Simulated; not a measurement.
The numbers below are computed, except where a source is named.
Bh11+, configuration [Hg] 5f14 6p(1/2: 1, 3/2: 1) (not the ground configuration). Level of theory: Dirac Kohn-Sham, PBE, spin-unpolarised, spherical densities, finite nucleus; Fermi nuclear charge, rms radius 5.97 fm (estimated from 0.836 A^(1/3) + 0.57 fm) (a radial shooting solver on a logarithmic mesh with Libxc functionals).

Unscreened Slater integrals over Kohn-Sham orbitals (cm^-1). Large and small components are both included.

| integral | value |
|---|---|
| F0(6p3/2,6p3/2) | 158220 |
| F2(6p3/2,6p3/2) | 87773 |
| F0(6p3/2,5f7/2) | 183010 |
| F2(6p3/2,5f7/2) | 76365 |
| G2(6p3/2,5f7/2) | 36654 |
| G4(6p3/2,5f7/2) | 29739 |
| F0(6p3/2,5f5/2) | 183840 |
| F2(6p3/2,5f5/2) | 75386 |
| G2(6p3/2,5f5/2) | 34761 |
| G4(6p3/2,5f5/2) | 28455 |
| F0(6p3/2,6p1/2) | 168600 |
| G2(6p3/2,6p1/2) | 82716 |
| F0(5f7/2,5f7/2) | 247070 |
| F2(5f7/2,5f7/2) | 126600 |
| F4(5f7/2,5f7/2) | 84432 |
| F6(5f7/2,5f7/2) | 62719 |
| F0(5f7/2,5f5/2) | 249560 |
| F2(5f7/2,5f5/2) | 127750 |
| F4(5f7/2,5f5/2) | 85190 |
| G2(5f7/2,5f5/2) | 127430 |
| G4(5f7/2,5f5/2) | 85010 |
| G6(5f7/2,5f5/2) | 63156 |
| F0(5f7/2,6p1/2) | 204180 |
| G4(5f7/2,6p1/2) | 45987 |
| F0(5f5/2,5f5/2) | 252140 |
| F2(5f5/2,5f5/2) | 129050 |
| F4(5f5/2,5f5/2) | 86074 |
| F0(5f5/2,6p1/2) | 205360 |
| G2(5f5/2,6p1/2) | 58016 |
| F0(6p1/2,6p1/2) | 183000 |

The calculation behind this took 0.18 s of wall time on one thread (processor not recorded).
